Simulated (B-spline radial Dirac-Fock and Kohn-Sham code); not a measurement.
These are calculated numbers from a radial B-spline solver; the model is Dirac-Fock densities.

Question: This computed X-ray form factor belongs to an atom or ion in its tabulated ground configuration. Which?

```
sin θ/λ (Å⁻¹)      f₀
         0.04  54.960
         0.05  54.937
         0.06  54.909
         0.12  54.639
         0.33  52.352
         0.67  45.219
         1.09  34.237
         2.26  16.407
         4.66   7.479
```

Answer: Am⁴⁰⁺, with 55 electrons in [Kr] 4d10 4f9. f₀ tends to the number of electrons as s goes to zero, which the first rows give only roughly, and the rate of fall reflects the nuclear charge, 95.

Question: This computed X-ray form factor belongs to an atom or ion in its tabulated ground configuration. Which?

```
sin θ/λ (Å⁻¹)      f₀
         0.08  50.794
         0.12  50.539
         0.17  50.081
         0.21  49.608
         0.26  48.891
         0.46  44.830
         1.76  17.569
          3.8   7.741
          4.6   5.899
```

Answer: Bi³²⁺, with 51 electrons in [Kr] 4d10 4f5. f₀ tends to the number of electrons as s goes to zero, which the first rows give only roughly, and the rate of fall reflects the nuclear charge, 83.
